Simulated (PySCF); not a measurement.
**La(CN)3 at several levels of theory**

Computed with PySCF 2.14.0 (density fitting, no spin-orbit coupling) at the geometry relaxed with PBE0:

```xyz
7
La(CN)3 (singlet)
La    0.0000    0.0000    0.0000
C     2.4799    0.0000    0.0000
N     3.6471    0.0000    0.0000
C    -1.2400    2.1477    0.0000
N    -1.8235    3.1584    0.0000
C    -1.2400   -2.1477    0.0000
N    -1.8235   -3.1584    0.0000
```

```
level                                                 basis    state  HOMO (eV)  gap (eV)  charge on La1 (e)  population of f-type functions on La1 (polarisation alone where 4f lies in the core)  dipole about the centre of mass (D)  largest force component (eV/Å)
 PBE0     La lcecp-1-SVP with ECP46, C def2-SVP, N def2-SVP  singlet      -9.56      5.92               1.49                                                                                  0.05                                 0.00                            0.00
 PBE0  La lcecp-1-TZVP with ECP46, C def2-TZVP, N def2-TZVP  singlet      -9.65      5.95               1.84                                                                                  0.06                                 0.00                            0.92
```

In the lcecp rows the 4f levels are missing from HOMO and gap, and the state counts the valence alone.

Charges are Mulliken's, which hang on the basis. The relaxation used the grid (50, 194), these runs (75, 302) or, all-electron (x2c bases, spin-free X2C Hamiltonian), (99, 590).

Task: A further run in the first row's basis gives HOMO (eV) -12.80, gap (eV) 11.57, charge on La1 (e) 1.90, population of f-type functions on La1 (polarisation alone where 4f lies in the core) 0.05, dipole about the centre of mass (D) 0.00, largest force component (eV/Å) 3.79. Which level was it?
A. M06-L
B. HF

Result: B. The others give HOMO -8.16 eV (M06-L).

In the first row's basis the gap widens with exact exchange: 4.3 eV for M06-L (none); 5.9 eV for PBE0 (a fixed share); 11.6 eV for Hartree–Fock (rising or full at long range).

A frequency check found unstable modes (1, the lowest at -33 cm⁻¹), so the relaxed geometry is a saddle point, or these are noise.

Time and hardware: 4 timed runs behind this (inputs of 7 atoms) took 2.7 to 17 s of wall time each, on 2 threads of Intel Xeon 6975P-C (Granite Rapids). The hosts were shared, so the times are rough.
